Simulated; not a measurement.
Isoelectronic series with 70 electrons, all held in the configuration [Xe] 4f14 5d2, which need not be the ground one along the series. Method: scalar-relativistic Kohn-Sham, SCAN, spin-unpolarised, spherical densities, finite nucleus; meta-GGA in the generalised Kohn-Sham scheme; Fermi nuclear charge, rms radius of each element as measured or else 0.836 A^(1/3) + 0.57 fm; computed with a radial shooting solver on a logarithmic mesh with Libxc functionals. Total energies (hartree) and mean radii <r> (bohr):

ion    E (hartree)      5d      5p
Np23+  -28557.1228  0.7499  0.6853
Md31+  -35201.1532  0.6262  0.5817
Mt39+  -42849.6327  0.5391  0.5050
Ts47+  -51687.6564  0.4737  0.4455

Cost: 4 timed runs behind this took 0.14 to 0.15 s of wall time each, on one thread (processor not recorded).
